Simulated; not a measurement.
Consider the redistribution: `[CH3][SnH]([OH])[F]` + `Cl[SiH2]Br` → `[CH3][SnH]([OH])[Br]` + `F[SiH2]Cl`.

Calculated with an electronic-structure code (gas phase, PBE0-D4/def2-TZVP geometries, no zero-point term in ΔE). CCSD(T)/CBS adds triple-zeta CCSD(T) − MP2 to the extrapolated MP2 energy (def2 sets, frozen cores). This one scheme is used for every species. Functionals use def2-TZVPP. Elements past krypton have def2 core potentials. For Br, Sn outer-core shells are correlated without core-valence functions, which leaves a few kJ/mol of doubt a bond. Scalar relativity is left out up to krypton. Each species was taken in one conformer, which may not be the lowest.

| level | ΔE (kcal/mol) |
| --- | --- |
| BHLYP-D4 | -24.5 |
| CCSD/def2-SVP | -21.9 |
| HF/def2-TZVPP | -26.3 |
| SCS-MP2/def2-TZVPP | -23.5 |

(1) What does CCSD(T)/CBS give? (Best estimate.)

(2) What do rigid-rotor, harmonic-oscillator terms from PBE0-D4/def2-TZVP frequencies (298.15 K, 1 bar) make of the CCSD(T)/CBS value? (An estimate is asked.)

Largest T1 diagnostic among the species: 0.013.

Results:

(1) Computed: -22.8 kcal/mol. The listed levels differ from it by -1.7, 0.9, -3.5, -0.7 kcal/mol.

(2) Computed: ΔZPE = +0.5 kcal/mol, ΔH = -22.3 kcal/mol, ΔS = -2 J/(mol·K), ΔG = -22.2 kcal/mol.

Leaving LDA and LC-ωPBE aside and taking each functional with its dispersion term where it has one, the values, not all of them listed here, spread over 5.2 kcal/mol, from BHLYP-D4 to revPBE-D4. LDA lies −1.4 kcal/mol from PBE without D4. From PBE to PBE0 (25 % exact exchange), in def2-TZVPP and without D4, ΔE moves by −1.8 kcal/mol.

CCSD(T)/CBS has its own doubt, a few kJ/mol and more with outer-core shells, so smaller differences from it don't rank the levels.

Wall-clock times of runs on species here (5 to 9 atoms): revPBE-D4/def2-TZVPP single point (4 runs), 1.1 to 1.6 s each; BHLYP-D4/def2-TZVPP single point (4 runs), 1.7 to 2.3 s each; CCSD(T)/def2-SVP single point (4 runs), 1.1 to 7.5 s each; PBE0-D4/def2-TZVP vibrational analysis (4 runs), 21 s to 2 min each. They ran on 2 to 4 threads of AMD EPYC 7R13 or Intel Xeon Platinum 8488C (where recorded). Some hosts were shared, so the times are rough. The program was a development build.
